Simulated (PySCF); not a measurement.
**HNoO, doublet: molecular constants**

These are results of PySCF, UPBE, basis No Stuttgart RSC 1997 with ECP60, O def2-SVP, H def2-SVP (scalar-relativistic core potentials, no spin–orbit coupling, density fitting), not measurements.

The structure is a minimum.

```json
{"Point group": "Cs", "Bond lengths": "No–H 2.021 Å, No–O 1.910 Å", "Bond angles": "H–No–O 139.8°", "Entropy at 298.15 K and 1 bar (electronic part: spin only)": "278.2 J/(mol K)", "Enthalpy at 298.15 K above 0 K": "11.61 kJ/mol", "Rotational constants": "10.36, 0.2918, 0.2838 cm⁻¹", "Zero-point energy": "12.8 kJ/mol", "Lowest empty level (β)": "-3.80 eV", "Principal quadrupole moments (Buckingham, traceless) about the centre of mass": "-17.13, 6.77, 10.37 D Å", "Principal polarisabilities": "22.1, 28.2, 74.0 bohr³", "Highest occupied level (β)": "-4.79 eV", "Spin squared ⟨S²⟩": "0.755", "Heat capacity Cp at 298.15 K": "45.5 J/(mol K)", "Rotational symmetry number": "1", "Dipole moment": "3.84 D"}
```

Harmonic modes (masses in u: No 259.101, O 15.995, H 1.008):
```
symmetry  ω (cm⁻¹)  IR (km/mol)
      a'       252          125
      a'       617         32.9
      a'      1273          118
```

Charges (e):
```tsv
atom	Mulliken	Löwdin	polar tensor	spin (Mulliken)	Mayer order to No1
No1	0.79	0.56	1.02	0.28	–
O2	-0.45	-0.29	-0.65	0.54	1.86
H3	-0.35	-0.27	-0.36	0.18	0.76
```

Mulliken populations on No1 (electrons outside its core potential): s 4.51, p 12.07, d 10.91, f 13.72.

Formally No is in oxidation state +3, with 13 electrons left for the f, d and s shells; the Mulliken f population is 13.72 and the spin on No 0.28.

Other isomers or separated fragments may lie lower. With open d or f shells other occupations or spin states may lie lower. The pruned grid is coarse for the open f shell: energies are uncertain by about 2 kJ/mol and soft modes are noisy. No spin–orbit coupling is included, which matters more the heavier the element.

The final relaxation and frequency run took about 9 core-minutes on a shared host.
